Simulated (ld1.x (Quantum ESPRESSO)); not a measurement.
Md: excitation energies, all-electron against ultrasoft

* Element: Md (Z = 101)
* Generator: ld1.x (Quantum ESPRESSO) 7.5
* Type: ultrasoft
* Functional: PBE
* Relativity: scalar-relativistic
* Frozen core: [Xe] 4f14 5d10
* Valence charge: 23
* Reference configuration: 5f13 6s2 6p6 6d0 7s0.5 7p0 (charge +1.5)
* Partial waves: 6s (bound): rcut 1.55, rcutus 1.80 bohr; 7s (bound): rcut 1.55, rcutus 1.80 bohr; 6p (bound): rcut 2.55, rcutus 2.80 bohr; 7p (bound, empty): rcut 2.55, rcutus 2.80 bohr; 6d (bound, empty): rcut 2.50, rcutus 3.30 bohr; 6d channel at -0.15 Ry: rcut 2.50, rcutus 3.30 bohr; 5f (bound): rcut 1.00, rcutus 1.10 bohr; 5f channel at 2.49 Ry: rcut 1.00, rcutus 1.10 bohr
* Local potential: all-electron potential smoothed inside 1.60 bohr (lloc = -1)
* Core correction: Bessel-smoothed model core, default radius (core density twice the valence density)
* Augmentation charge: PSQ, radius 0.70 bohr

Energies are relative to the spin-unpolarised reference configuration 5f13 6s2 6p6 6d0 7s0.5 7p0; without spin polarisation the order of configurations can differ from experiment. Not all tests gave a result: test run stopped at test 4 of 7 (negative rho).

Its overlap operator is not positive definite in a basis up to 400 Ry (lowest eigenvalue p -0.38), so the file is unfit for use: the generalised eigenproblem breaks down once the basis is large enough, and its test numbers describe a broken file.

| valence configuration | charge | ΔE all-electron (eV) | error AE − PS (meV) |
| --- | --- | --- | --- |
| 5f13 6s2 6p6 6d0 7s2 7p0 | 0 | -12.409 | -8.0 |
| 5f13 6s2 6p6 6d0 7s1 7p0 | +1 | -5.601 | +3.5 |
| 5f13 6s2 6p6 6d0 7s0 7p0 | +2 | 7.184 | -6.3 |

Note: ghost state, extra bound levels that the all-electron valence spectrum of the same l lacks: d at -8.9 eV (p not tested). A true bound ghost makes a file unfit for plane-wave use.

Run time: the calculation behind this took 2.8 s of wall time on one thread (processor not recorded).
